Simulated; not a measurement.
**Relative stability**

The two ends of one reaction step of C₂H₇AlO, closed shell (PBE0-D4/def2-TZVP).

A:

```tsv
atom	x (Å)	y (Å)	z (Å)
Al1	0.0482	-0.9180	1.8085
C2	-0.1592	0.9741	-0.2785
C3	0.1133	-0.2515	-1.1356
O4	1.5988	-0.8614	2.1874
H5	0.4985	1.0111	0.6063
H6	-1.5015	-1.1356	1.6949
H7	-1.2045	1.0389	0.0357
H8	0.0694	1.8910	-0.8257
H9	1.1721	-0.3357	-1.3805
H10	-0.4610	-0.2173	-2.0633
H11	-0.1741	-1.1959	-0.6493
```

B:

```
atom    x (Å)    y (Å)    z (Å)
 Al1   0.2907  -0.4664   1.3001
  C2  -0.0211   0.5276  -0.3585
  C3  -0.4737  -0.3222  -1.5465
  O4   0.7954   0.3121   2.7247
  H5   0.9506   1.2522   2.7932
  H6   0.1000  -2.0323   1.4327
  H7  -0.7586   1.3146  -0.1532
  H8   0.8991   1.0711  -0.6106
  H9   0.2624  -1.0907  -1.7982
 H10  -0.6336   0.2784  -2.4469
 H11  -1.4112  -0.8445  -1.3367
```

Computed with an electronic-structure code (basis: def2-TZVPP); correlated methods freeze the cores. B3LYP uses VWN-RPA correlation.

Which structure is lower at CCSD(T), and by how much? (An estimate is asked for; the value comes from the calculation.)

Computed: B, by 202.9 kJ/mol (electronic energy, against the other). By their contacts, A is a complex of AlHO ([O][AlH]) + C₂H₆ (CC) and B is C₂H₇AlO ([CH3][CH2][AlH][OH]).

All methods give the same order:

```
      method  E(B) − E(A) (kJ/mol)
       SPW92                -194.1
      PBE-D4                -180.2
     BLYP-D4                -170.3
   r2SCAN-D4                -198.8
      B97M-V                -202.4
     PBE0-D4                -209.2
    B3LYP-D4                -196.0
  r2SCAN0-D4                -219.1
    BHLYP-D4                -225.2
CAM-B3LYP-D4                -209.9
     wB97X-V                -213.4
     wB97M-V                -207.9
      B2PLYP                -194.8
    PBE-QIDH                -215.6
  RPA on PBE                -191.0
          HF                -253.8
         MP2                -195.2
        CCSD                -215.6
     CCSD(T)                -202.9
```

The T1 diagnostic stays at or below 0.021.

Labels in which every atom is bracketed show which atoms are joined, not bond orders.

For scale, one of the runs: CCSD(T)/def2-TZVPP, 233 basis functions, launched by `dft run in.yaml --threads 4 --pin off --events-out ev --progress --plain --max-ram 9574MiB`. The run took 98 s on 4 CPU threads of an AMD EPYC (shared host), with 4.1 GiB of host memory at its peak.
